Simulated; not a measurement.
`C#CB(O)F` + H₂ → `C#CBF` + H₂O at 400 K and 1 bar (hydrogenolysis of a B–O bond).

Gas-phase electronic energies from the program, PBE0-D4/def2-TZVP geometries. CBS: MP2 limit from def2 TZ/QZ plus the TZ coupled-cluster correction, frozen cores. This one scheme is used for every species. Each species was taken in one conformer, which may not be the lowest.

| species | CCSD(T)/CBS energy (Eh) | H − E (kJ/mol) | S (J/(mol·K)) |
| --- | --- | --- | --- |
| `C#CB(O)F` | -277.13346 | 133.3 | 327.1 |
| H₂ | -1.17544 | 38.0 | 139.0 |
| `C#CBF` | -201.88373 | 111.1 | 300.7 |
| H₂O | -76.37941 | 69.8 | 198.6 |

H − E and S are ideal-gas, rigid-rotor, harmonic terms from PBE0-D4/def2-TZVP, for one conformer and one mirror image of each species. For small species the MP2-based limit differs from directly extrapolated CCSD(T) by up to some mEh (0.8 for H₂); such offsets cancel only in part. 1 Eh = 2625.50 kJ/mol, R = 8.31446 J/(mol·K).

Task: By hand: ΔE, ΔH, ΔS and ΔG.

Result: ΔE = (-201.88373) + (-76.37941) − (-277.13346) − (-1.17544) = 0.04576 Eh = 120.1 kJ/mol. Δ(H − E) = 111.1 + 69.8 − 133.3 − 38.0 = 9.6, so ΔH = 129.7 kJ/mol. ΔS = 300.7 + 198.6 − 327.1 − 139.0 = 33.2 J/(mol·K). ΔG = 129.7 − 400 × (33.2)/1000 = 116.4 kJ/mol.

Task: By hand: the equilibrium constant, and the temperature at which ΔG would vanish if ΔH and ΔS stayed fixed.

Result: log₁₀ K = −ΔG/(RT ln 10) = -15.2. ΔG = 0 at ΔH/ΔS = 3907 K, far beyond where these terms or the molecules hold.

ΔH outweighs TΔS. A doubt of 5 kJ/mol in ΔE shifts log₁₀ K by 0.7 here. Other conformers and mirror images would add mixing entropy, several J/(mol·K) or more a flexible species. These are equilibria of isolated gas molecules and say nothing of rates. Largest T1 diagnostic: 0.015 (customary marks: 0.02 for closed shells, 0.045 for open ones).

Wall-clock times of runs on species here (2 to 7 atoms): PBE0-D4/def2-TZVP relaxation (4 runs), 0.15 to 21 s each; PBE0-D4/def2-TZVP vibrational analysis (4 runs), 0.15 to 73 s each. They ran on 2 threads of Arm Neoverse V2 (where recorded). Some hosts were shared with other jobs. The program was a development build.
